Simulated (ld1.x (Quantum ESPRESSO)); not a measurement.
# Pu (Z = 94) TM: all-electron and pseudo phase curves

Pu (Z = 94), norm-conserving Troullier–Martins (Kleinman–Bylander form), made with ld1.x (Quantum ESPRESSO) 7.5 (PBEsol, scalar-relativistic). Core [Xe] 4f14 5d10, reference 5f6 6s2 6p6 6d0 7s2 7p0. Waves: 6p (bound): rc 2.70 bohr; 6d (bound, empty): rc 2.60 bohr; 5f (bound): rc 1.10 bohr; 6s (bound): rc 1.55 bohr. Local part: the s channel. Core correction: none.

Occupied shells without a wave of their own: 7s. They enter only through the test configuration that unscreens the potential.

The phase is arctan(r·u′/u) with u = r·R(r), unwrapped; energies in Ry, scanned from -6 to 5 Ry. A pole is an energy at which the radial function vanishes at the test radius. The pseudo phase is shifted by a multiple of π to meet the all-electron one at the reference energy, and phase errors are pseudo minus all-electron; the curves can meet again beyond the range given. Levels narrower than the energy grid can be missing from the lists of poles.

| channel | radius (bohr) | reference energy (Ry) | poles, all-electron | poles, pseudo | unbroken range about the reference energy with phases within 0.05 rad | phase error 1 Ry above the reference energy (rad) |
| --- | --- | --- | --- | --- | --- | --- |
| s | 2.97 | -3.61 | -3.55, 2.63 | -3.55, 2.48 | below -0.1 | -0.000 |
| p | 2.97 | -1.65 | -1.40, 4.53 | -1.40, 3.89 | below 0.6 | -0.004 |
| d | 2.97 | -0.10 | 1.05 | 1.03 | below 2.6 | -0.003 |
| f | 2.97 | -0.15 | -0.03, 4.17 | -0.03, 4.28 | below 1.8 | +0.003 |

Phases in the s channel:

| E (Ry) | all-electron | pseudo |
| --- | --- | --- |
| -6.00 | 1.417 | 1.417 |
| -5.48 | 1.407 | 1.407 |
| -4.96 | 1.393 | 1.393 |
| -4.44 | 1.372 | 1.372 |
| -3.92 | 1.306 | 1.306 |
| -3.40 | -1.691 | -1.691 |
| -2.88 | -1.767 | -1.767 |
| -2.36 | -1.808 | -1.808 |
| -1.84 | -1.856 | -1.857 |
| -1.32 | -1.932 | -1.934 |
| -0.80 | -2.078 | -2.084 |
| -0.28 | -2.475 | -2.506 |
| 0.24 | -3.608 | -3.681 |
| 0.76 | -4.303 | -4.333 |
| 1.28 | -4.522 | -4.539 |
| 1.80 | -4.623 | -4.637 |
| 2.32 | -4.684 | -4.697 |
| 2.84 | -4.729 | -4.744 |
| 3.36 | -4.768 | -4.787 |
| 3.88 | -4.807 | -4.833 |
| 4.40 | -4.853 | -4.895 |
| 4.92 | -4.916 | -5.000 |

The run behind this took 4.6 s of wall time on one thread (processor not recorded).
